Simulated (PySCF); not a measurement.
Computed with PySCF 2.14.0 with ωB97X-D3(BJ)/def2-TZVP // PBE0-D3(BJ)/def2-TZVP. Gas-phase values, no solvent. One relaxed conformer stands for a flexible species; it need not be the lowest. Delta-SCF ions had no search for a lower state. Excitations are Tamm–Dancoff values on a coarser integration grid. The basis has no diffuse functions, so Rydberg states are missing or too high.

Reference species (SMILES): `C=C[C@@H](O)[SiH3]` (C–C–C–Si torsion 120°, Si–C–O–H torsion -66°) (neutral, multiplicity 1).

```json
{
 "T1 excitation (TDA)": "4.53 eV",
 "HOMO–LUMO gap": "11.62 eV",
 "vertical ionisation energy (Delta-SCF)": "9.35 eV"
}
```

Changed species: `C/C([SiH3])=C/O` (C–C–O–H torsion 180°).

What does the change do to the T1 excitation (TDA), HOMO–LUMO gap and vertical ionisation energy (Delta-SCF)?

the T1 excitation (TDA) falls by 0.47 eV, to 4.06 eV; the HOMO–LUMO gap falls by 0.41 eV, to 11.21 eV; the vertical ionisation energy (Delta-SCF) drops by 0.66 eV, to 8.69 eV.
